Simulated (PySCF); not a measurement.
## Dipole response of Pu⁷⁸⁺ (plutonium, charge +78)

[Ne] 3s2 3p4, high-spin 3P determinant. Computed with PySCF 2.14 in an even-tempered Gaussian basis (16 s from 27 bohr⁻², ratio 2.5; 10 p from 35 bohr⁻², ratio 2.5; 4 d from 140 bohr⁻², ratio 2.7; 4 f from 210 bohr⁻², ratio 2.7), with no relativity, point nucleus. Coupled (time-dependent) response in atomic units; α is the mean over directions.

| method | mean α (bohr³) | α xx, yy, zz | C₆ (like pair) | S(−4) |
| --- | --- | --- | --- | --- |
| UHF | 0.001515 | 0.002079, 0.0003874, 0.002079 | 2.224e-05 | 1.937e-05 |
| PBE0 | 0.001494 | 0.002045, 0.0003919, 0.002045 | 2.149e-05 | 2.012e-05 |

S(−4) is the Cauchy moment in α(ω) = α(0) + S(−4) ω² + …

Spin-orbit coupling is absent.

α(iu) at UHF:

| u (hartree) | α(iu) (bohr³) |
| --- | --- |
| 0 | 0.001515 |
| 1.00 | 0.001496 |
| 2.00 | 0.001442 |
| 4.00 | 0.001270 |
| 6.00 | 0.001078 |
| 8.00 | 0.0009110 |
| 10.0 | 0.0007802 |
| 15.0 | 0.0005720 |
| 20.0 | 0.0004562 |
| 30.0 | 0.0003284 |
| 50.0 | 0.0002072 |

A single London oscillator, α(iu) = α/(1 + u²/ω²), gives C₆ = (3/4) ω α². Matching the computed C₆ needs ω = 4 × 2.224e-05 / (3 × 0.001515²) = 12.9 hartree.

For an ion, C₆ is the dispersion term alone; charge-induced terms of lower order in 1/R come first.

The components differ because the open shell of this determinant is not spherical; for a pure term their mean is the scalar polarisability.

A non-relativistic calculation at this Z misses sizeable relativistic shifts. Spin-orbit coupling is strong in this species (close to jj coupling), so the high-spin LS determinant is a model state, not a physical level.
